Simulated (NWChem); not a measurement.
# AlH$_{2}$OCl$_{3}$; SMILES of its parts O.[Cl][Al]([Cl])[Cl]

```xyz
7

Al    -0.0819    -0.1272    -0.0218
Cl    -1.2780    -1.7198     0.6738
Cl     2.0393    -0.3671     0.0524
Cl    -0.8361     1.8586     0.2023
O     -0.1945    -0.1394    -2.0010
H     -0.5171     0.7518    -2.2630
H      0.7300    -0.2122    -2.3280
```
Atoms are numbered in this order, from 1.

Level: PBE-D3(BJ)/def2-SVP (NWChem), optimised geometry, unscaled harmonic frequencies. 

**Question.** List the harmonic frequencies with IR intensities, and the thermochemistry.

**Answer.** 
```json
[
 {"frequency (cm⁻¹)": "113", "IR intensity (km/mol)": "0.7"},
 {"frequency (cm⁻¹)": "115", "IR intensity (km/mol)": "6.8"},
 {"frequency (cm⁻¹)": "142", "IR intensity (km/mol)": "1.3"},
 {"frequency (cm⁻¹)": "160", "IR intensity (km/mol)": "15.7"},
 {"frequency (cm⁻¹)": "191", "IR intensity (km/mol)": "45.8"},
 {"frequency (cm⁻¹)": "261", "IR intensity (km/mol)": "52.4"},
 {"frequency (cm⁻¹)": "371", "IR intensity (km/mol)": "5.5"},
 {"frequency (cm⁻¹)": "446", "IR intensity (km/mol)": "31.2"},
 {"frequency (cm⁻¹)": "513", "IR intensity (km/mol)": "296.1"},
 {"frequency (cm⁻¹)": "526", "IR intensity (km/mol)": "78.2"},
 {"frequency (cm⁻¹)": "623", "IR intensity (km/mol)": "241.4"},
 {"frequency (cm⁻¹)": "697", "IR intensity (km/mol)": "93.6"},
 {"frequency (cm⁻¹)": "1544", "IR intensity (km/mol)": "90.9"},
 {"frequency (cm⁻¹)": "3585", "IR intensity (km/mol)": "52.9"},
 {"frequency (cm⁻¹)": "3675", "IR intensity (km/mol)": "169.1"}
]
```

- zero-point energy = 18.5 kcal/mol
- thermal correction to the enthalpy at 298.15 K (with zero-point energy) = 24.1 kcal/mol
- heat capacity Cv = 24.4 cal/(mol K)
- entropy at 298.15 K and 1 atm (symmetry number 1) = 89.4 cal/(mol K)
- dipole moment = 4.71 D

Rigid rotor and harmonic oscillator.
